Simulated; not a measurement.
One start relaxed at several levels (unnamed code in def2-TZVP; PBE unrestricted, r2SCAN unrestricted, B3LYP (VWN5) unrestricted, PBE0 unrestricted): Si(Me)3(OH), multiplicity 1.

```xyz
15

C     -0.1955     1.2683    -1.2703
Si    -0.1743     0.1196     0.2498
C     -1.0381    -1.6087    -0.1886
C      1.6579    -0.1100     0.7917
O     -1.0969     0.7065     1.4148
H      0.3148     0.8575    -2.0925
H      0.1804     2.2455    -1.0435
H     -1.2203     1.4105    -1.6338
H     -0.9968    -2.2948     0.6910
H     -0.4735    -2.1037    -0.9964
H     -2.0355    -1.4961    -0.4573
H      2.2262    -0.5509     0.0190
H      2.0735     0.8416     1.0247
H      1.6796    -0.7724     1.6714
H     -0.9015     1.4872     1.8201
```
Charge 0, spin multiplicity 1.

Bonds are judged by distance (1.2 times the sum of covalent radii, 1.32 for bridging hydrogen, 1.5 where pieces are held stiffly; atoms across a flat four-ring of two O, N, S or halogen bridges, and doubly bridged s-block atoms, are not joined).

```tsv
level	first stationary point	lowering from it (kcal/mol)	final structure	point group	C–Si bonds (Å)	O–Si bonds (Å)	C–H bonds (Å)	lowest mode (cm⁻¹)	rough cost (core-s, shared machine)
PBE	minimum	0.0	same bonds, tetrahedral	Cs	1.874 to 1.884	1.679	1.100 to 1.101	125	700
r2SCAN	minimum	0.0	same bonds, tetrahedral	Cs	1.861 to 1.871	1.662	1.093 to 1.094	132	900
B3LYP (VWN5)	minimum	0.0	same bonds, tetrahedral	Cs	1.870 to 1.879	1.666	1.093 to 1.094	132	900
PBE0	minimum	0.0	same bonds, tetrahedral	Cs	1.863 to 1.872	1.660	1.093 to 1.094	130	900
```

No other multiplicity that converged ends lower. At the end point <S²> = 0.00.
